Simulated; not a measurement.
Relaxation of Si(OEt)4 (intended: SMILES CCO[Si](OCC)(OCC)OCC; one conformer, pre-relaxed with GFN2-xTB). Method: PBE0/def2-SVP, restricted.

Input:
```yaml
crystal:
  periodic: [false, false, false]
  atoms:
    - { symbol: C, position_ang: [2.995681, 1.369469, 0.048875] }
    - { symbol: C, position_ang: [1.83758, 1.993899, 0.812842] }
    - { symbol: O, position_ang: [0.878197, 1.037414, 1.198824] }
    - { symbol: Si, position_ang: [-0.11951, 0.186489, 0.239022] }
    - { symbol: O, position_ang: [-1.19806, -0.505317, 1.233758] }
    - { symbol: C, position_ang: [-1.842004, 0.055376, 2.355711] }
    - { symbol: C, position_ang: [-2.311807, -1.061192, 3.276138] }
    - { symbol: O, position_ang: [-0.686667, 1.243285, -0.853718] }
    - { symbol: C, position_ang: [-1.376413, 0.979445, -2.054781] }
    - { symbol: C, position_ang: [-1.211759, 2.1611, -2.998882] }
    - { symbol: O, position_ang: [0.521507, -1.030773, -0.623249] }
    - { symbol: C, position_ang: [0.929633, -2.300435, -0.166112] }
    - { symbol: C, position_ang: [1.020154, -3.254915, -1.347204] }
    - { symbol: H, position_ang: [3.723075, 2.13233, -0.215998] }
    - { symbol: H, position_ang: [2.618637, 0.898662, -0.854788] }
    - { symbol: H, position_ang: [3.479246, 0.611017, 0.659417] }
    - { symbol: H, position_ang: [1.352062, 2.756029, 0.195056] }
    - { symbol: H, position_ang: [2.19349, 2.456283, 1.739716] }
    - { symbol: H, position_ang: [-1.147607, 0.718889, 2.8791] }
    - { symbol: H, position_ang: [-2.695659, 0.65099, 2.010577] }
    - { symbol: H, position_ang: [-2.988075, -1.723362, 2.74195] }
    - { symbol: H, position_ang: [-2.82746, -0.641127, 4.135474] }
    - { symbol: H, position_ang: [-1.45926, -1.64085, 3.619654] }
    - { symbol: H, position_ang: [-2.436451, 0.818827, -1.82447] }
    - { symbol: H, position_ang: [-0.979807, 0.066549, -2.508649] }
    - { symbol: H, position_ang: [-1.754509, 1.97699, -3.922134] }
    - { symbol: H, position_ang: [-0.159588, 2.309249, -3.226656] }
    - { symbol: H, position_ang: [-1.595199, 3.064978, -2.532972] }
    - { symbol: H, position_ang: [0.210503, -2.667958, 0.571709] }
    - { symbol: H, position_ang: [1.906737, -2.203045, 0.322252] }
    - { symbol: H, position_ang: [1.726494, -2.874142, -2.080283] }
    - { symbol: H, position_ang: [1.349791, -4.233456, -1.008684] }
    - { symbol: H, position_ang: [0.047107, -3.350488, -1.82142] }
basis:
  gaussian: { orbitals: def2-SVP }
hamiltonian:
  xc: pbe0
magnetization:
  spin_polarized: false
relax:
  f_tol: 0.004
  max_steps: 150
  escape_saddle: false
```

Output:

```
[...]
relax step  16: F+E_penalty+E_count = -24655.54947069 eV  Δ(F+E_penalty+E_count) = -4.861e-5 eV  max|allowed force component| = 2.074e-2 eV/Å  Δτ_max = 0.0316 Å  (29 SCF iters, accepted)
these checks for a lower state are left out or cut short: starts, cluster_reference, orbital_swaps, neighbouring_geometries, increment
integrals: 0.76 GiB planned
3157 factors; integrals over basis functions are off by at most 3.3e-4 eV
mean field: 2.85 GiB planned
mean field -24655.54950531 eV, -906.0747321884 hartree, gradient 9.1e-6 eV, S^2 0.000000; 0 other end points of the search recorded, 0 dependent functions left out
the calculation of the forces begins
reference -24655.54955196 eV, -906.0747339030 hartree; 57, 57 occupied and 229, 229 virtual orbitals, 3157 factors
relax step  17: F+E_penalty+E_count = -24655.54950531 eV  Δ(F+E_penalty+E_count) = -3.462e-5 eV  max|allowed force component| = 1.603e-2 eV/Å  Δτ_max = 0.0220 Å  (23 SCF iters, accepted)
these checks for a lower state are left out or cut short: starts, cluster_reference, orbital_swaps, neighbouring_geometries, increment
integrals: 0.76 GiB planned
3157 factors; integrals over basis functions are off by at most 3.3e-4 eV
mean field: 2.85 GiB planned
mean field evaluation 128: about -24655.5483 eV, gradient 5.5e-1 eV
mean field -24655.54953547 eV, -906.0747332969 hartree, gradient 1.7e-5 eV, S^2 0.000000; 0 other end points of the search recorded, 0 dependent functions left out
the calculation of the forces begins
reference -24655.54958212 eV, -906.0747350110 hartree; 57, 57 occupied and 229, 229 virtual orbitals, 3157 factors
relax step  18: F+E_penalty+E_count = -24655.54953547 eV  Δ(F+E_penalty+E_count) = -3.016e-5 eV  max|allowed force component| = 1.077e-2 eV/Å  Δτ_max = 0.0158 Å  (23 SCF iters, accepted)
these checks for a lower state are left out or cut short: starts, cluster_reference, orbital_swaps, neighbouring_geometries, increment
integrals: 0.76 GiB planned
3157 factors; integrals over basis functions are off by at most 3.3e-4 eV
mean field: 2.85 GiB planned
mean field -24655.54955961 eV, -906.0747341841 hartree, gradient 1.5e-5 eV, S^2 0.000000; 0 other end points of the search recorded, 0 dependent functions left out
the calculation of the forces begins
reference -24655.54960625 eV, -906.0747358979 hartree; 57, 57 occupied and 229, 229 virtual orbitals, 3157 factors
relax step  19: F+E_penalty+E_count = -24655.54955961 eV  Δ(F+E_penalty+E_count) = -2.414e-5 eV  max|allowed force component| = 1.095e-2 eV/Å  Δτ_max = 0.0150 Å  (22 SCF iters, accepted)
these checks for a lower state are left out or cut short: starts, cluster_reference, orbital_swaps, neighbouring_geometries, increment
integrals: 0.76 GiB planned
3157 factors; integrals over basis functions are off by at most 3.3e-4 eV
mean field: 2.85 GiB planned
mean field -24655.54957545 eV, -906.0747347660 hartree, gradient 1.3e-5 eV, S^2 0.000000; 0 other end points of the search recorded, 0 dependent functions left out
the calculation of the forces begins
reference -24655.54962207 eV, -906.0747364795 hartree; 57, 57 occupied and 229, 229 virtual orbitals, 3157 factors
relax step  20: F+E_penalty+E_count = -24655.54957545 eV  Δ(F+E_penalty+E_count) = -1.583e-5 eV  max|allowed force component| = 8.847e-3 eV/Å  Δτ_max = 0.0138 Å  (23 SCF iters, accepted)
these checks for a lower state are left out or cut short: starts, cluster_reference, orbital_swaps, neighbouring_geometries, increment
integrals: 0.76 GiB planned
3157 factors; integrals over basis functions are off by at most 3.3e-4 eV
mean field: 2.85 GiB planned
mean field -24655.54958354 eV, -906.0747350633 hartree, gradient 2.5e-5 eV, S^2 0.000000; 0 other end points of the search recorded, 0 dependent functions left out
the calculation of the forces begins
reference -24655.54963016 eV, -906.0747367766 hartree; 57, 57 occupied and 229, 229 virtual orbitals, 3157 factors
relax step  21: F+E_penalty+E_count = -24655.54958354 eV  Δ(F+E_penalty+E_count) = -8.091e-6 eV  max|allowed force component| = 5.925e-3 eV/Å  Δτ_max = 0.0109 Å  (22 SCF iters, accepted)
these checks for a lower state are left out or cut short: starts, cluster_reference, orbital_swaps, neighbouring_geometries, increment
integrals: 0.76 GiB planned
3157 factors; integrals over basis functions are off by at most 3.3e-4 eV
mean field: 2.85 GiB planned
mean field -24655.54958690 eV, -906.0747351866 hartree, gradient 1.4e-5 eV, S^2 0.000000; 0 other end points of the search recorded, 0 dependent functions left out
the calculation of the forces begins
reference -24655.54963351 eV, -906.0747368998 hartree; 57, 57 occupied and 229, 229 virtual orbitals, 3157 factors
relax step  22: F+E_penalty+E_count = -24655.54958690 eV  Δ(F+E_penalty+E_count) = -3.356e-6 eV  max|allowed force component| = 1.651e-3 eV/Å  Δτ_max = 0.0067 Å  (22 SCF iters, accepted)
integrals: 0.76 GiB planned
3157 factors; integrals over basis functions are off by at most 3.3e-4 eV
mean field: 2.85 GiB planned
mean field evaluation 160: about -24629.4296 eV, gradient 1.1e2 eV
mean field -24655.54958690 eV, -906.0747351866 hartree, gradient 1.4e-5 eV, S^2 0.000000; 1 other end points of the search recorded, 0 dependent functions left out
the calculation of the forces begins
reference -24655.54963351 eV, -906.0747368998 hartree; 57, 57 occupied and 229, 229 virtual orbitals, 3157 factors
Total energy: -24655.54963351 eV, -906.0747368998 hartree
Atom 0 at     3.175979     1.296526     0.231849 Å, force    -0.000248    -0.000283    -0.000033 eV/Å
Atom 1 at     1.904543     1.952096     0.730163 Å, force     0.000278     0.000207    -0.000522 eV/Å
Atom 2 at     0.955034     1.001037     1.160525 Å, force     0.000006     0.000304     0.001620 eV/Å
Atom 3 at    -0.099171     0.180752     0.202712 Å, force    -0.000614    -0.000471    -0.001170 eV/Å
Atom 4 at    -1.197553    -0.519922     1.204931 Å, force     0.000031    -0.000150     0.000715 eV/Å
Atom 5 at    -1.802401     0.085100     2.327942 Å, force     0.000488    -0.000486    -0.000599 eV/Å
Atom 6 at    -2.400872    -0.980387     3.216074 Å, force    -0.000250     0.000120     0.000242 eV/Å
Atom 7 at    -0.711653     1.270915    -0.865113 Å, force     0.000466     0.001212    -0.000346 eV/Å
Atom 8 at    -1.437392     0.969850    -2.037697 Å, force     0.000438    -0.001651     0.000524 eV/Å
Atom 9 at    -1.467425     2.181408    -2.939563 Å, force    -0.000125     0.001060    -0.000177 eV/Å
Atom 10 at     0.557292    -1.031641    -0.695900 Å, force    -0.000082    -0.000974     0.000213 eV/Å
Atom 11 at     0.963281    -2.295133    -0.214918 Å, force    -0.000055     0.001020    -0.000343 eV/Å
Atom 12 at     1.091737    -3.260163    -1.370168 Å, force    -0.000048    -0.000168    -0.000279 eV/Å
Atom 13 at     3.920477     2.056909    -0.050959 Å, force     0.000211     0.000053    -0.000052 eV/Å
Atom 14 at     2.975421     0.667185    -0.649058 Å, force     0.000125     0.000094     0.000145 eV/Å
Atom 15 at     3.614565     0.658830     1.014546 Å, force    -0.000069     0.000026     0.000145 eV/Å
Atom 16 at     1.467778     2.593099    -0.056429 Å, force    -0.000048     0.000052    -0.000049 eV/Å
Atom 17 at     2.125561     2.601885     1.593231 Å, force    -0.000063    -0.000081    -0.000224 eV/Å
Atom 18 at    -1.055691     0.678815     2.884601 Å, force     0.000115     0.000128     0.000089 eV/Å
Atom 19 at    -2.589286     0.786106     1.992639 Å, force    -0.000108     0.000117     0.000175 eV/Å
Atom 20 at    -3.145696    -1.572354     2.663194 Å, force    -0.000102    -0.000019    -0.000106 eV/Å
Atom 21 at    -2.895578    -0.525827     4.087911 Å, force    -0.000049    -0.000042     0.000055 eV/Å
Atom 22 at    -1.620371    -1.666380     3.578271 Å, force     0.000026     0.000004    -0.000033 eV/Å
Atom 23 at    -2.467716     0.670208    -1.769844 Å, force    -0.000193     0.000040    -0.000049 eV/Å
Atom 24 at    -0.975735     0.111478    -2.557463 Å, force    -0.000169     0.000482     0.000294 eV/Å
Atom 25 at    -2.046589     1.971887    -3.851769 Å, force    -0.000123    -0.000055    -0.000055 eV/Å
Atom 26 at    -0.447401     2.470322    -3.234642 Å, force    -0.000025    -0.000056    -0.000034 eV/Å
Atom 27 at    -1.928482     3.037113    -2.423760 Å, force     0.000111    -0.000434    -0.000248 eV/Å
Atom 28 at     0.232224    -2.670774     0.522922 Å, force    -0.000005    -0.000078    -0.000010 eV/Å
Atom 29 at     1.932705    -2.197981     0.308617 Å, force     0.000032    -0.000080     0.000087 eV/Å
Atom 30 at     1.821659    -2.890019    -2.105825 Å, force    -0.000017     0.000071     0.000060 eV/Å
Atom 31 at     1.425826    -4.247220    -1.015798 Å, force     0.000013     0.000047     0.000024 eV/Å
Atom 32 at     0.124986    -3.383510    -1.881147 Å, force     0.000054    -0.000011    -0.000060 eV/Å
Dipole moment:     0.012783    -0.013177    -0.017583 e Å
```

Vibrations at the relaxed geometry, end of the output:

```
Atom 30 at     1.821659    -2.890019    -2.105825 Å, force     0.000018     0.000013    -0.000000 eV/Å
Atom 31 at     1.425826    -4.247220    -1.015797 Å, force     0.000023     0.000016    -0.000009 eV/Å
Atom 32 at     0.124987    -3.383510    -1.881147 Å, force     0.000049    -0.000027    -0.000048 eV/Å
Dipole moment:     0.012798    -0.013173    -0.017579 e Å
Vibrations: 16.93 23.77 24.39 36.28 45.38 51.63 59.91 61.87 80.06 117.14 132.83 178.08 224.05 252.34 264.40 269.27 279.69 285.06 324.00 324.84 327.30 413.43 431.33 466.07 487.37 670.57 798.94 809.52 810.03 811.24 815.73 831.09 833.64 957.52 984.56 998.20 1004.21 1112.23 1121.21 1122.80 1124.14 1170.73 1172.38 1173.17 1174.98 1181.96 1188.91 1196.89 1217.65 1306.80 1306.96 1307.91 1317.94 1374.78 1374.88 1375.26 1376.39 1418.42 1422.73 1423.86 1424.62 1452.00 1452.09 1452.17 1454.58 1473.63 1474.28 1474.46 1475.00 1498.51 1502.50 1502.75 1504.45 3029.73 3030.27 3031.06 3048.78 3056.41 3060.82 3060.94 3061.06 3084.12 3084.50 3085.07 3103.35 3156.63 3159.35 3161.88 3161.92 3162.00 3162.73 3163.06 3163.11 cm⁻¹, zero-point energy 7.788283 eV
```

Outcome: the intended bonds are there; very flat minimum (lowest mode 17 cm⁻¹; its symmetry is not resolved). Bonds are judged by distance (1.2 times the sum of covalent radii, 1.32 for bridging hydrogen, 1.5 where pieces are held stiffly; atoms across a flat four-ring of two O, N, S or halogen bridges, and doubly bridged s-block atoms, are not joined).
